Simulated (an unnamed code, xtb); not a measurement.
## Relative energy of two isomers of C3H6BrGeN

We compare I, `C#[C][Ge@]([CH3])([NH2])[Br]`, a singlet, with II, `CC#[C][Ge@H]([NH2])[Br]`, a singlet. Both are isolated molecules in the gas phase, relaxed with PBE-D3(BJ)/def2-SVP; the shapes shown needn't be the lowest conformers.

I (Å):

```yaml
atoms:
  - { symbol: C, position_ang: [-1.6479, -2.3614, -1.8228] }
  - { symbol: C, position_ang: [-1.3120, -1.2732, -1.3644] }
  - { symbol: C, position_ang: [-2.3076, 1.6678, -0.5401] }
  - { symbol: Br, position_ang: [-0.1078, 0.0038, 1.5822] }
  - { symbol: Ge, position_ang: [-0.8189, 0.4166, -0.6336] }
  - { symbol: N, position_ang: [0.5203, 1.0765, -1.7080] }
  - { symbol: H, position_ang: [-1.9419, -3.3215, -2.2273] }
  - { symbol: H, position_ang: [-2.7043, 1.8353, -1.5599] }
  - { symbol: H, position_ang: [-1.9639, 2.6287, -0.1117] }
  - { symbol: H, position_ang: [-3.1008, 1.2484, 0.1062] }
  - { symbol: H, position_ang: [0.9654, 1.9188, -1.3233] }
  - { symbol: H, position_ang: [1.2585, 0.3843, -1.8844] }
```

II (Å):

| atom | x (Å) | y (Å) | z (Å) |
| --- | --- | --- | --- |
| C | -0.4457 | -1.2785 | -3.1628 |
| C | -0.9131 | -0.5511 | -1.9941 |
| C | -1.3097 | 0.0603 | -1.0025 |
| Br | -1.6302 | -0.4365 | 2.3812 |
| Ge | -1.9139 | 0.9817 | 0.5355 |
| N | -0.8684 | 2.4674 | 0.7542 |
| H | -0.3852 | -0.6185 | -4.0532 |
| H | 0.5638 | -1.7064 | -2.9898 |
| H | -1.1289 | -2.1175 | -3.4103 |
| H | -3.4300 | 1.2896 | 0.4991 |
| H | -0.2503 | 2.6754 | -0.0345 |
| H | -1.3304 | 3.3136 | 1.0962 |

Estimate which is lower in electronic energy at CCSD(T)/def2-SVP + ΔMP2/def2-TZVPP, and by roughly how much.

The CCSD(T)/def2-SVP + ΔMP2/def2-TZVPP calculation puts structure I lower, by 7.0 kcal/mol.

The same difference at several levels:

```
                             level             geometry  E(II) − E(I) (kcal/mol)  departure from the last row (kcal/mol)  job, with rough time for the two
                          GFN2-xTB             GFN2-xTB                     −11.4                                   −18.4                      optimisation
                         HF/STO-3G             GFN2-xTB                      +2.8                                    −4.2              single point, 0.54 s
                r2SCAN-D4/def2-SVP             GFN2-xTB                      +2.9                                    −4.0               single point, 3.2 s
               PBE-D3(BJ)/def2-SVP  PBE-D3(BJ)/def2-SVP                      +2.4                                    −4.5                optimisation, 82 s
                       HF/def2-SVP  PBE-D3(BJ)/def2-SVP                      +1.5                                    −5.5           part of the CCSD(T) run
                      MP2/def2-SVP  PBE-D3(BJ)/def2-SVP                      +4.5                                    −2.5           part of the CCSD(T) run
                  CCSD(T)/def2-SVP  PBE-D3(BJ)/def2-SVP                      +4.0                                    −2.9                      single point
CCSD(T)/def2-SVP + ΔMP2/def2-TZVPP  PBE-D3(BJ)/def2-SVP                      +7.0                                                        single point, 86 s
```

As drawn, II has 1 C–C, 1 Ge–H in place of 1 C–Ge, 1 C–H.

GFN2-xTB puts the two in the other order. The largest departure from CCSD(T)/def2-SVP + ΔMP2/def2-TZVPP is that of GFN2-xTB, 18.4 kcal/mol. A small imaginary or near-zero mode remains, so no thermal terms are given. The last row adds to CCSD(T) the change of the MP2 difference between the two basis sets, here +2.9 kcal/mol.

The correlated steps freeze 22 core orbitals; the filled d shell of Br and Ge is correlated, in a basis made for valence electrons. Run with the unnamed code, xtb 6.7.1; the last row on 4 threads of Arm Neoverse V2 on a shared host.

Wall times with 12 atoms in the input: unnamed code (10 runs), 0.26 to 72 s each. They ran on 4 threads of Arm Neoverse V2. The times give a sense of scale. The machines were shared, so the times are rough. The unnamed code was a development build.
